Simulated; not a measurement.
Reactions of C$_{2}$H$_{6}$BN (`CN1BC1`).

Program: an electronic-structure code. Geometries: PBE0-D4/def2-TZVP. ΔE: electronic, gas phase. CBS: MP2 limit from def2 TZ/QZ plus the TZ coupled-cluster correction, frozen cores. This one scheme is used for every species, atoms too. Functionals use def2-TZVPP. B3LYP here is the variant with VWN-RPA as its local correlation; programs differ in this. No spin–orbit coupling; open shells (•) take unrestricted orbitals. Spin–orbit coupling would lower the free atoms: a little for B, C. For Ge outer-core shells are correlated without core-valence functions, so the limit isn't a true one: a few kJ/mol of doubt a bond, and 10 to 20 or more in all where bonds break to atoms. Scalar relativity is left out up to krypton. Each species was taken in one conformer, which may not be the lowest.

```tsv
reaction	B3LYP-D4 (kJ/mol)	CCSD/CBS(def2) (kJ/mol)	r2SCAN-D4 (kJ/mol)
`CN1BC1` → B• + 2 C• + 6 H• + N•	3859	3762	3850
`CN1BC1` → `BNC=C`	-120	-116	-110
`CN1BC1` → `B1CN1` + `[CH2]` (triplet)	419	411	402
`CN1BC1` + `[AlH2][CH2][GeH3]` → `[CH3][GeH2][CH2][AlH2]` + `B1CN1`	-34	-42	-45
`CN1BC1` → `B/C=N/C`	56	59	69
`CN1BC1` → `BC(C)=N`	27	28	34
`CN1BC1` → `B1CCN1`	-99	-111	-102
`CN1BC1` + `F[C]1(S)[NH][AlH]1` → `CS[C]1(F)[NH][AlH]1` + `B1CN1`	-8	-11	-10
```

**Question.** Give the CCSD(T)/CBS values in the same order. (Best estimate.)

**Answer.** The calculation gave: 3818, -116, 422, -45, 59, 28, -110, -12 kJ/mol.

Largest T1 diagnostic: 0.015, for `F[C]1(S)[NH][AlH]1`.

Wall times of runs on species here (3 to 13 atoms): PBE0-D4/def2-TZVPP single point (11 runs), 0.5 to 4.7 s each; r2SCAN-D4/def2-TZVPP single point (11 runs), 0.91 to 8 s each; PBE0-D4/def2-TZVP relaxation (11 runs), 2.4 s to 3.3 min each; PBE0-D4/def2-TZVP vibrational analysis (10 runs), 1.9 s to 5.2 min each. They ran on 2 to 4 threads of various AMD EPYC, Arm Neoverse and Intel Xeon processors (where recorded). Some hosts were shared, so the times are rough. The program was a development build.
